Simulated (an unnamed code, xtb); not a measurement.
**Relative energy of two isomers of C5H3N2−**

Structure X: `N#Cc1ccc[n-]1`, a singlet. Structure Y: `N#Cc1cc[n-]c1`, a singlet. Both are isolated ions in the gas phase, relaxed with PBE-D3(BJ)/def2-SVPD.

Problem. Estimate which is lower in electronic energy at CCSD(T)/def2-SVPD + ΔMP2/def2-TZVPPD, and by roughly how much.

Solution. The CCSD(T)/def2-SVPD + ΔMP2/def2-TZVPPD calculation puts structure Y lower, by 1.35 kcal/mol.

The same difference at several levels:

| level | geometry | E(Y) − E(X) (kcal/mol) | departure from the last row (kcal/mol) | job, with rough time for the two |
| --- | --- | --- | --- | --- |
| GFN2-xTB | GFN2-xTB | −2.00 | −0.65 | optimisation |
| HF/STO-3G | GFN2-xTB | −0.80 | +0.55 | single point, 0.28 s |
| r2SCAN-D4/def2-SVPD | GFN2-xTB | −1.46 | −0.11 | single point, 3.7 s |
| PBE-D3(BJ)/def2-SVPD | PBE-D3(BJ)/def2-SVPD | −1.49 | −0.14 | optimisation, 17 s |
| HF/def2-SVPD | PBE-D3(BJ)/def2-SVPD | −1.91 | −0.56 | part of the CCSD(T) run |
| MP2/def2-SVPD | PBE-D3(BJ)/def2-SVPD | −0.92 | +0.43 | part of the CCSD(T) run |
| CCSD(T)/def2-SVPD | PBE-D3(BJ)/def2-SVPD | −1.46 | −0.11 | single point |
| CCSD(T)/def2-SVPD + ΔMP2/def2-TZVPPD | PBE-D3(BJ)/def2-SVPD | −1.35 |  | single point, 1.8 min |

As drawn, both hold the same kinds of bond in the same numbers.

None of the levels shown reverses the order. The largest departure from CCSD(T)/def2-SVPD + ΔMP2/def2-TZVPPD is that of GFN2-xTB, 0.65 kcal/mol. The last row adds to CCSD(T) the change of the MP2 difference between the two basis sets, here +0.11 kcal/mol.

With thermal terms from frequencies at re-optimised GFN2-xTB minima (ideal gas, soft modes damped towards free rotors, one conformer each, 298.15 K, 1 atm): on the last row, ΔE + ΔZPE = −1.25, ΔH = −1.24, ΔG = −1.28 kcal/mol.

The correlated steps freeze 7 core orbitals. Programs: unnamed code, xtb 6.7.1; the last row on 4 threads of Arm Neoverse V1 on a shared host.

Wall times with 10 atoms in the input: unnamed code (10 runs), 0.14 to 45 s each. They ran on 4 threads of Arm Neoverse V1. Each time covers all that its run computed. The machines were shared, so the times are rough. The unnamed code was a development build.
